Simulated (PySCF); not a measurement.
CaF, SMILES [Ca+][F], charge +1. Heavy atoms are numbered as in [Ca+:1][F:2].

Geometry: PBE-D3(BJ)/def2-TZVPD. The spin state was assumed, not searched.

The numbers are results of HF/def2-TZVPD (PySCF), not measurements.

Mulliken values depend strongly on the basis, most of all with diffuse functions as here. Atomic charges (e), one atom of each kind:

```json
[
 {"atom": "Ca1", "meta-Löwdin": "1.87", "Mulliken": "1.79", "IAO": "…"},
 {"atom": "F2", "meta-Löwdin": "-0.87", "Mulliken": "-0.79", "IAO": "…"}
]
```

Problem. Some entries are withheld; supply them. (The exact figures need the calculation; the answer reports its results.)

Solution. 
- Ca1, IAO: 1.96
- F2, IAO: -0.96
